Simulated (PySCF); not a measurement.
Calculation: B3LYP-D3(BJ)/def2-TZVP // TPSS-D3(BJ)/def2-SVP in PySCF. Gas-phase values, no solvent. One relaxed conformer stands for a flexible species; it need not be the lowest. B3LYP has the VWN-RPA correlation part, as in Gaussian. 

Reference species: [Ta(OH)5] (neutral, multiplicity 1).

| Quantity | Value |
|---|---|
| HOMO | -8.30 eV |
| mean distance from the central atom to its bonded neighbours | 1.938 Å |
| LUMO | -1.19 eV |

After one change: the HOMO rises by 1.31 eV; the mean distance from the central atom to its bonded neighbours rises by 0.095 Å; the LUMO increases by 0.38 eV.

Question: Which change was made? The new species is one of these.
A) [Ta(OH)2(CH3)3]
B) [Ta(OH)(CH3)4]
C) [Ta(OH)3(CH3)2]

Answer: C, [Ta(OH)3(CH3)2]
